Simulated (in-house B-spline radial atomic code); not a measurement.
**The curium ion Cm³⁺: [Xe] 4f14 5d10 5f7 6s2 6p5 8d1 (an excited or competing configuration)**

Method: Dirac-Hartree-Fock, average of configuration, Fermi nucleus of rms radius 5.81532 fm. Calculated with a radial B-spline atomic code at the basis-set limit.

Effective charges: Z_r = [3n² - l(l+1)]/(2<r>) from the radius, Z_e = n√(-2ε) from the energy, and Slater's rules. Values are occupation-weighted means over j. An effective charge above Z reflects the relativistic contraction of the inner shells.

| shell | electrons | ε (eV) | <r> (bohr) | Z_r | Z_e | Slater |
| --- | --- | --- | --- | --- | --- | --- |
| 1s | 2 | -129240 | 0.01281 | 117.12 | 97.46 | 95.70 |
| 2s | 2 | -24764 | 0.05288 | 113.46 | 85.33 | 91.85 |
| 2p | 6 | -20728 | 0.04977 | 100.45 | 78.06 | 91.85 |
| 3s | 2 | -6453.9 | 0.1378 | 97.94 | 65.34 | 84.75 |
| 3p | 6 | -5312.4 | 0.1421 | 87.98 | 59.28 | 84.75 |
| 3d | 10 | -4189.2 | 0.1313 | 79.99 | 52.64 | 74.85 |
| 4s | 2 | -1760.8 | 0.2985 | 80.41 | 45.50 | 68.25 |
| 4p | 6 | -1377.4 | 0.3204 | 71.79 | 40.25 | 68.25 |
| 4d | 10 | -954.24 | 0.3342 | 62.84 | 33.50 | 56.85 |
| 4f | 14 | -541.54 | 0.3274 | 54.98 | 25.24 | 45.45 |
| 5s | 2 | -443.04 | 0.6181 | 60.67 | 28.53 | 38.35 |
| 5p | 6 | -317.87 | 0.6914 | 52.79 | 24.17 | 38.35 |
| 5d | 10 | -172.41 | 0.8085 | 42.67 | 17.80 | 24.85 |
| 6s | 2 | -99.212 | 1.351 | 39.97 | 16.20 | 12.65 |
| 6p | 5 | -65.733 | 1.611 | 32.90 | 13.19 | 12.65 |
| 5f | 7 | -47.37 | 1.158 | 27.21 | 9.33 | 15.90 |
| 8d | 1 | -8.7732 | 8.712 | 10.68 | 6.42 | 4.00 |

The least bound orbital is 8d5/2 at -8.724 eV, and it is also the most diffuse (<r> = 8.765 bohr).

Spin-orbit splittings of the orbital energies (j = l + 1/2 above j = l - 1/2 when positive): 2p 4744 eV, 3p 1116 eV, 3d 219.2 eV, 4p 300.8 eV, 4d 54.84 eV, 4f 14.61 eV, 5p 74.27 eV, 5d 11.37 eV, 6p 13.69 eV, 5f 1.387 eV, 8d 0.1237 eV.

For the 1s electron the small component carries 14.1 % of the norm, the zero-frequency Breit interaction raises the level by 593.8 eV, self-energy by 417.3 eV, and vacuum polarisation lowers it by 111 eV.

Run time: the calculation behind this took 1.9 s on one thread (processor not recorded).
